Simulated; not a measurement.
Problem. The table gives one normalised radial function P(r) = r R(r) of Bh+ in [Rn] 5f14 6d3 7s2 6f1 (r in bohr). Method: non-relativistic Kohn-Sham, revTPSS, spin-polarised, spherical densities, point nucleus; open shells are filled with parallel spins first (spin-orbit coupling, left out, can overturn this in heavy ions); meta-GGA in the generalised Kohn-Sham scheme; relativity is left out, which matters for an element this heavy; computed with a radial shooting solver on a logarithmic mesh with Libxc functionals.

r,P
0.0007831,0.0003
0.001105,0.0006
0.001558,0.0011
0.002198,0.0021
0.0031,0.0040
0.004373,0.0075
0.006169,0.0134
0.008701,0.0232
0.01227,0.0376
0.01731,0.0555
0.02442,0.0701
0.03445,0.0667
0.04821,0.0282
0.068,-0.0458
0.09592,-0.0988
0.1353,-0.0426
0.1908,0.0989
0.2692,0.1117
0.3797,-0.0927
0.5357,-0.1847
0.7556,0.0708
1.066,0.3126
1.503,0.1383
2.121,-0.3203
2.968,-0.6125
4.186,-0.5122
5.905,-0.2263
8.329,-0.0553
11.75,-0.0050
16.57,-0.0001
23.38,0.0000

Which n and l does it have? It may be an empty orbital.

Solution. n = 7, l = 1: the number of nodes gives n - l - 1 = 5, the rise at small r (about r^(l+1)) gives l, and the extent must fit the shell. The curve is that of 7p up; the table hardly tells the two spins apart. 7p up (empty): eigenvalue -10.261 eV, 5 radial nodes at r = 0.0556, 0.151, 0.332, 0.703, 1.68 bohr, <r> = 3.61 bohr, 90 % of the charge inside 5.19 bohr.

Cost: the run behind this needed 0.36 s of wall time on one thread (processor not recorded).
